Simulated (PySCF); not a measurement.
ClK, charge +1, doublet, at a GFN2-xTB geometry (such geometries of metal compounds can be far from the true shape) (a state made from the parent by changing its charge; the spin is typed, not shown lowest).

Input for PySCF:
```python
from pyscf import gto, scf, dft

mol = gto.M(
    atom='''
K    -0.000000   -0.000000   -1.529491
Cl    0.000000    0.000000    1.709431
''',
    basis='6-311g**',
    charge=1,
    spin=1,
    verbose=4,
)

mf = dft.UKS(mol)
mf.xc = 'r2scan'
mf.kernel()
```

Task: What does this run give for the Mulliken (on the basis functions themselves) charges in atom order, HOMO energy, nuclear repulsion energy?

Result: 
```yaml
Mulliken (on the basis functions themselves) charges in atom order: K1 0.98, Cl2 0.02
HOMO energy: -12.88 eV
nuclear_repulsion_energy: 52.7720 Eh
```

These values belong to the state on which the SCF converged, which isn't shown to be the lowest.
